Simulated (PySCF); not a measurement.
# How does the mean 13C shielding change from PBE0/def2-TZVP to PBE0/aug-cc-pVDZ?

Settings: PySCF, density fitting, no solvent, no relativity; the PBE0-D3(BJ)/def2-SVP geometry of a molecule is the same in every run. Shieldings use GIAOs. Basis functions per molecule: 197–240 in def2-TZVP, 173–204 in aug-cc-pVDZ.

Mean 13C shielding (ppm):

```tsv
molecule	PBE0/def2-TZVP	PBE0/aug-cc-pVDZ
[H]/N=C\C(=C)[SiH2]F	28.3	43.9
BSB(C)P	168.9	177.7
O[Si@H]1CCO1	142.7	152.9
N[SiH2]C#CCF	94.7	109.2
F[Si@@H](Cl)[C@@H]1C[SiH2]1	194.2	?
O=COC[SiH3]	76.9	89.5
C=N/C=C\[SiH2]F	33.3	48.1
```

**Question.** Predict the missing value of `F[Si@@H](Cl)[C@@H]1C[SiH2]1` from the other molecules.

**Answer.** The basis change moves the other 6 molecules by +12.7 ppm on average (standard deviation 2.7), which puts `F[Si@@H](Cl)[C@@H]1C[SiH2]1` at 194.2 + 12.7 = 206.9 ppm. A straight line through the pairs, y = 0.955x + 16.83, gives 202.3 ppm. The run gave 202.2 ppm: the mean change misses by 4.7, the line by 0.1 ppm.

**Question.** Which of the two rules would one have trusted beforehand?

**Answer.** Leaving out each listed molecule in turn and predicting it from the rest, the mean change misses by 2.66 ppm on average and the line by 0.91; so the fitted line, and for `F[Si@@H](Cl)[C@@H]1C[SiH2]1` it was the closer one.

**Question.** How even is the effect, and which conclusions about the order would change?

**Answer.** Among the 6 molecules with both values given it runs from +8.8 ppm for `BSB(C)P` to +15.6 ppm for `[H]/N=C\C(=C)[SiH2]F`; `F[Si@@H](Cl)[C@@H]1C[SiH2]1` moves by +8.0 ppm, outside this range. The change is of one sign for all of them. No pair among the 6 changes order.

Neither level serves as a reference here, and other classes of molecule may behave otherwise.

Wall time of the runs with 11 to 12 atoms in the input: PBE0/aug-cc-pVDZ NMR shielding (7 runs), 14 to 29 s each; PBE0/def2-TZVP NMR shielding (7 runs), 17 to 36 s each. They ran on one thread of Arm Neoverse N1 or Arm Neoverse V1. The times give a sense of scale, and aren't a controlled comparison. The hosts were shared with other jobs, which can slow a run.
